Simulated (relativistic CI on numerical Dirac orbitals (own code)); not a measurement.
## Am35+: sensitivity of the levels to the model

Base calculation: Dirac-Coulomb-Breit CI, KLI orbitals optimised for each configuration, model QED, unscaled Slater integrals.

Configuration list (outside the closed core [Ar] 3d10 4s2): 4p6.4d10.4f14, 4p6.4d10.4f13.5s, 4p6.4d10.4f12.5s2, 4p6.4d10.4f13.5p, 4p6.4d10.4f12.5s.5p, 4p6.4d10.4f13.5d, 4p6.4d10.4f12.5p2, 4p6.4d10.4f12.5s.5d, 4p6.4d9.4f14.5s, 4p6.4d9.4f13.5s2, 4p6.4d10.4f12.5p.5d, 4p6.4d10.4f13.5f, 4p6.4d9.4f13.5s.5p, 4p6.4d10.4f13.6s, 4p6.4d9.4f14.5p, 4p6.4d10.4f12.5d2, 4p6.4d10.4f13.5g, 4p6.4d10.4f13.6p, 4p6.4d9.4f13.5p2, 4p6.4d9.4f13.5s.5d, 4p6.4d8.4f14.5s2, 4p6.4d10.4f13.6d, 4p5.4d10.4f13.5s2, 4p6.4d9.4f14.5d, 4p6.4d9.4f13.5p.5d, 4p6.4d10.4f13.6f, 4p6.4d8.4f14.5s.5p, 4p5.4d10.4f14.5s, 4p6.4d10.4f13.7s, 4p5.4d10.4f13.5s.5p, 4p6.4d10.4f13.7p, 4p6.4d9.4f13.5d2, 4p6.4d9.4f14.5f, 4p6.4d8.4f14.5p2, 4p5.4d10.4f13.5p2, 4p6.4d8.4f14.5s.5d. Levels of other configurations are missing.

Variants: (1) valence Slater integrals scaled by 0.9; (2) one mean potential for all configurations. Shifts of the energy above 4p6.4d10.4f14 1S_0, in eV, for the lowest level and the first level of each name with at least 55 % of one term (blank where a level changes its place among those of its configuration and J or its character, or is not in the variant):

```tsv
Level	Base	Δ(1)	Δ(2)
4p6.4d10.4f14 1S_0	0.000	0.000	0.000
4p6.4d10.4f13.5s 3F°_4	194.518	+0.028	-0.639
4p6.4d10.4f13.5s 3F°_2	208.531	+0.025	-0.638
4p6.4d10.4f13.5p 3D_3	269.738	+0.140	-0.649
4p6.4d10.4f13.5p 3G_3	283.902	+0.092	-0.644
4p6.4d10.4f13.5p 3G_5	362.774	+0.087	-0.630
4p6.4d10.4f13.5p 3F_4	366.222	-0.269	-0.628
4p6.4d10.4f13.5p 3D_1	375.160	+0.275	-0.625
4p6.4d10.4f12.5s2 3H_6	398.176	+0.639	+0.680
4p6.4d10.4f12.5s2 3F_4	399.783	+0.480	+0.658
4p6.4d10.4f12.5s2 3H_5	411.582	+0.684	+0.813
4p6.4d10.4f12.5s2 3F_3	414.028	+0.473	+0.791
4p6.4d10.4f12.5s2 3P_0	414.959	-0.801	+0.557
4p6.4d10.4f12.5s2 3P_2	419.292	-0.009	+0.753
```

At this charge energies of transitions that change n are usually good to better than 1 %, and those within a shell (Δn = 0) to a few per cent.

Ionisation energy from one configuration of each of the two ions, the ground ones as tabulated or assumed: base 1509.56 eV. The NIST ASD value (theoretical) is 1410 ± 70 eV. The gap of more than 2 % comes from missing correlation, or from a tabulated value that is itself an estimate.

LS names give the leading component of a level, which can be under half, so a name can repeat, a term be missing and a line seem to break the LS rules.

Timing: 3 timed runs behind this needed 9.4 to 12 s of wall time each, on one thread (processor not recorded).
